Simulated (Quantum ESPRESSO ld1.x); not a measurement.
Question: Spin polarisation of the 5f7 shell in the curium ion Cm+. Start: [Rn] 5f(up 3.5, down 3.5) 7s2; electrons of 5f are moved from spin down to spin up, other shells keep equal spins. Method: scalar-relativistic Kohn-Sham, LDA (Slater exchange, Perdew-Zunger correlation), spin-polarised, spherical densities, point nucleus; computed with ld1.x of Quantum ESPRESSO 7.5. Estimate the energy gained and the exchange splitting at a moment of 7 Bohr magnetons.

Answer: At moment 7 the spin-polarisation energy is -6.339 eV and the 5f exchange splitting 3.631 eV, that is 0.519 eV per Bohr magneton; E = -I m^2/4 would give I = 0.517 eV.

Run times: of two timed runs behind this, the shorter needed 1.6 s of wall time and the longer 2 s, on one thread (processor not recorded).
